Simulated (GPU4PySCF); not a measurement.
GPU4PySCF job for Al2(mu-Me)2(OMe)4 (C6H18Al2O4), SMILES [O]([Al]([CH3])[O]C)C.C[O][Al]([O]C)[CH3] (of the two monomers; the molecule is their bridged dimer), neutral, multiplicity 1, PBE-D3(BJ)/def2-TZVP. 

```python
import numpy as np
import cupy as cp
from pyscf import gto, lo
from gpu4pyscf import dft
import os
os.environ['JAX_PLATFORMS'] = 'cpu'
from ase import Atoms, units
from ase.calculators.calculator import Calculator, all_changes
from sella import Sella

mol = gto.M(
    atom='''
    Al    1.00010702    0.07592606   -0.69087173
    Al   -1.15760895    0.16569670    0.61506136
    C    -0.12274649    1.78229721   -0.19854980
    H     0.88058603    2.22817373   -0.17437971
    H    -0.60360395    2.28077398    0.65509716
    H    -0.61810367    2.12104839   -1.10987348
    O     2.42077848   -0.03701973    0.23422621
    C     2.61240175   -0.25773022    1.60748739
    H     3.68417757   -0.31466772    1.82174580
    H     2.17921156    0.54775638    2.21250585
    H     2.15078603   -1.19947995    1.93579875
    O     1.11996700    0.13014007   -2.37989725
    C     2.20931607   -0.09243720   -3.24002215
    H     2.33612553    0.76298973   -3.91262255
    H     3.14721415   -0.23602879   -2.68989102
    H     2.03225916   -0.98258057   -3.85476452
    C    -0.27322484   -1.54235533   -0.24517156
    H    -0.80607927   -2.02606531    0.58532178
    H     0.68016330   -2.08773220   -0.24956550
    H    -0.80422832   -1.79627832   -1.16446842
    O    -0.80904761    0.21648209    2.27522862
    C    -1.00436594   -0.68645787    3.32801723
    H    -0.45686693   -0.34348814    4.21171992
    H    -2.06465222   -0.76948374    3.59499458
    H    -0.63595952   -1.69256884    3.08019249
    O    -2.74812108    0.20062767    0.02720956
    C    -3.22484799    0.12520886   -1.29110795
    H    -3.99624276    0.88532654   -1.45355297
    H    -2.43285609    0.28539547   -2.03692317
    H    -3.67221540   -0.85718050   -1.48385615
    ''',
    basis='def2-TZVP',
    charge=0,
    spin=0,
    max_memory=12000,
    verbose=3,
)
mf = dft.RKS(mol, xc='pbe').density_fit(auxbasis='def2-universal-jkfit')
mf.disp = 'd3bj'
mf.grids.atom_grid = (99, 590)
mf.conv_tol = 1e-9
mf.max_cycle = 100
mf.kernel()
grad = mf.nuc_grad_method()
scan = grad.as_scanner()
scan.verbose = scan.base.verbose = 0
class SCF(Calculator):
    implemented_properties = ['energy', 'forces']
    def calculate(self, atoms=None, properties=None, system_changes=all_changes):
        super().calculate(atoms, properties, system_changes)
        e, g = scan(mol.set_geom_(self.atoms.positions, unit='Angstrom', inplace=False))
        assert scan.converged
        self.results = {'energy': float(e) * units.Hartree, 'forces': -np.asarray(g) * units.Hartree / units.Bohr}
atoms = Atoms(mol.elements, mol.atom_coords(unit='Angstrom'), calculator=SCF())
conv = Sella(atoms, order=0, internal=True, allow_fragments=True).run(fmax=0.005, steps=200)
mol_eq = mol.set_geom_(atoms.positions, unit='Angstrom', inplace=False)
print(mol_eq.tostring(format='xyz'))
mf.reset(mol_eq)
mf.verbose = 3
mf.kernel()
```

It prints:

```
converged SCF energy = -1024.74919358033
     Step          Energy         fmax         cmax       rtrust          rho
Sella   0   -27884.845885       0.2964       0.0000       0.1000       1.0000
Sella   1   -27884.880385       0.2964       0.0000       0.1000       1.1030
Sella   2   -27884.885726       0.2502       0.0000       0.1000       1.4678
Sella   3   -27884.888012       0.1194       0.0000       0.1000       1.1045
Sella   4   -27884.888264       0.0835       0.0000       0.1000       1.6381
Sella   5   -27884.888753       0.0688       0.0000       0.1000       1.2085
Sella   6   -27884.888869       0.0287       0.0000       0.1000       1.3204
Sella   7   -27884.888973       0.0338       0.0000       0.1000       1.3584
Sella   8   -27884.889098       0.0368       0.0000       0.1000       1.2345
Sella   9   -27884.889167       0.0233       0.0000       0.1000       1.1388
Sella  10   -27884.889205       0.0139       0.0000       0.1000       1.2204
Sella  11   -27884.889256       0.0207       0.0000       0.1000       1.2030
Sella  12   -27884.889321       0.0231       0.0000       0.1000       1.0303
Sella  13   -27884.889365       0.0165       0.0000       0.1000       0.8395
Sella  14   -27884.889400       0.0151       0.0000       0.1000       0.8008
Sella  15   -27884.889440       0.0163       0.0000       0.1000       0.8052
Sella  16   -27884.889475       0.0217       0.0000       0.1000       0.7649
Sella  17   -27884.889497       0.0174       0.0000       0.1000       0.6713
Sella  18   -27884.889512       0.0086       0.0000       0.1000       0.5890
Sella  19   -27884.889531       0.0090       0.0000       0.1000       0.7425
Sella  20   -27884.889567       0.0108       0.0000       0.1000       1.2504
Sella  21   -27884.889654       0.0133       0.0000       0.1000       1.7260
Sella  22   -27884.889812       0.0187       0.0000       0.1000       1.7406
Sella  23   -27884.890022       0.0187       0.0000       0.1000       2.0081
Sella  24   -27884.890197       0.0290       0.0000       0.1000       1.9159
Sella  25   -27884.890348       0.0319       0.0000       0.1000       1.7072
Sella  26   -27884.890413       0.0230       0.0000       0.1000       0.9426
Sella  27   -27884.890456       0.0137       0.0000       0.1000       1.3307
Sella  28   -27884.890471       0.0110       0.0000       0.1000       1.4464
Sella  29   -27884.890496       0.0110       0.0000       0.1000       1.6883
Sella  30   -27884.890511       0.0078       0.0000       0.1000       1.9227
Sella  31   -27884.890527       0.0078       0.0000       0.1000       2.0199
Sella  32   -27884.890539       0.0083       0.0000       0.1000       2.1225
Sella  33   -27884.890549       0.0075       0.0000       0.1000       2.0352
Sella  34   -27884.890556       0.0053       0.0000       0.1000       1.9186
30
XYZ from PySCF
Al          1.04109629        0.06716830       -0.68493314
Al         -1.16351705        0.17519367        0.58630689
C          -0.09043598        1.79539182       -0.20800691
H           0.92229210        2.23839158       -0.16542115
H          -0.57749079        2.30088472        0.64854665
H          -0.56981227        2.14847546       -1.13080976
O           2.46887011       -0.06226079        0.24929339
C           2.68715736       -0.27111802        1.62722984
H           3.76259975       -0.16965116        1.84626681
H           2.13568376        0.45367048        2.25219085
H           2.37394155       -1.28401488        1.94413461
O           1.18327799        0.13965434       -2.38445494
C           2.26358502       -0.16293831       -3.24233836
H           2.38987673        0.64424878       -3.98363672
H           3.21772830       -0.27810041       -2.69841372
H           2.07010390       -1.09949225       -3.79487648
C          -0.27814995       -1.55244756       -0.26928524
H          -0.80945042       -2.04963416        0.56525121
H           0.67752900       -2.11020706       -0.27983355
H          -0.81303390       -1.80282065       -1.19587894
O          -0.81838147        0.23831380        2.26198616
C          -1.05583788       -0.66131984        3.31838768
H          -0.46054206       -0.36283096        4.19692982
H          -2.11943774       -0.67073184        3.61534307
H          -0.76743361       -1.69993571        3.06240402
O          -2.77509309        0.22838226        0.02300428
C          -3.34017633        0.18279137       -1.26608507
H          -4.43424018        0.29170262       -1.19071204
H          -2.96523471        0.99544832       -1.91581871
H          -3.13315181       -0.77592549       -1.77768178
converged SCF energy = -1024.75083521245
```

The calculation finished and met its thresholds.
